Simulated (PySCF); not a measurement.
CH5AlCl2O, neutral, multiplicity 1.

```xyz
10

Al     0.0806    -0.3701     0.0000
Cl     0.4314     0.7466    -1.7925
Cl     0.4314     0.7466     1.7925
C      0.3609    -2.2844     0.0000
H     -0.0775    -2.7610    -0.8925
H     -0.0775    -2.7610     0.8925
H      1.4386    -2.5198     0.0000
O     -1.8784     0.0080     0.0000
H     -2.0675     0.5558     0.7810
H     -2.0675     0.5558    -0.7810
```

Coordinates come from a ωB97X-D3(BJ)/def2-SVP optimisation. The structure was generated by enumeration; whether it is a known compound was not checked.

Method: PBE/pcSseg-1 (PySCF). Non-relativistic, no solvent.

**Question.** Give the absolute GIAO shielding of each atom: isotropic value and principal components (ppm). (An estimate is asked for; the answer gives what the named calculation found.)

**Answer.** 
| atom | σ(iso) | σ11 | σ22 | σ33 | span |
|---|---|---|---|---|---|
| Al1 | 405.1 | 337.3 | 382.9 | 495.0 | 157.7 |
| Cl2 | 915.1 | 818.2 | 882.7 | 1044.4 | 226.2 |
| Cl3 | 915.1 | 818.2 | 882.7 | 1044.4 | 226.2 |
| C4 | 191.4 | 185.6 | 193.5 | 195.1 | 9.6 |
| H5 | 31.6 | 27.0 | 29.1 | 38.8 | 11.9 |
| H6 | 31.6 | 27.0 | 29.1 | 38.8 | 11.9 |
| H7 | 31.5 | 27.1 | 28.7 | 38.5 | 11.3 |
| O8 | 256.7 | 205.8 | 278.1 | 286.2 | 80.4 |
| H9 | 28.1 | 20.1 | 25.7 | 38.5 | 18.3 |
| H10 | 28.1 | 20.1 | 25.7 | 38.5 | 18.3 |
